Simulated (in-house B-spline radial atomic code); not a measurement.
# No III (No2+): [Xe] 4f14 5d10 5f14 6s2 (6p1/2)2 (6p3/2)3 7s1 (with a hole in an inner shell)

Level of theory: Dirac-Hartree-Fock, average of the jj configuration, Fermi nucleus of rms radius 5.89892 fm; calculated with a radial B-spline atomic code at the basis-set limit.

Effective charges: Z_r = [3n² - l(l+1)]/(2<r>) from the radius, Z_e = n√(-2ε) from the energy, and Slater's rules. Values are occupation-weighted means over j. An effective charge above Z reflects the relativistic contraction of the inner shells.

```tsv
shell	electrons	ε (eV)	<r> (bohr)	Z_r	Z_e	Slater
1s	2	-150410	0.01162	129.09	105.14	101.70
2s	2	-29485	0.04783	125.45	93.10	97.85
2p	6	-24192	0.04588	108.99	84.33	97.85
3s	2	-7785.5	0.1252	107.79	71.76	90.75
3p	6	-6309.4	0.1308	95.59	64.60	90.75
3d	10	-4936.9	0.1217	86.27	57.15	80.85
4s	2	-2158.6	0.2699	88.92	50.38	74.25
4p	6	-1664.6	0.2922	78.71	44.24	74.25
4d	10	-1150.4	0.3049	68.87	36.78	62.85
4f	14	-679.05	0.2943	61.15	28.26	51.45
5s	2	-530.98	0.5505	68.12	31.24	44.35
5p	6	-367.79	0.62	58.87	26.00	44.35
5d	10	-189.21	0.7224	47.76	18.65	30.85
6s	2	-94.444	1.217	44.37	15.81	12.70
6p	5	-54.619	1.5	35.34	12.02	12.70
5f	14	-33.367	1.019	30.91	7.83	19.45
7s	1	-20.167	3.19	23.04	8.52	4.05
```

The least bound orbital is 7s1/2 at -20.17 eV, and it is also the most diffuse (<r> = 3.19 bohr). The part-filled 6p shell lies below the filled 5f shell in orbital energy.

For the 1s electron the small component carries 16.3 % of the norm, the zero-frequency Breit interaction raises the level by 739.1 eV, self-energy by 541.3 eV, and vacuum polarisation lowers it by 159.3 eV.

Run time: the calculation behind this took 2.8 s (wall time) on one thread (processor not recorded).
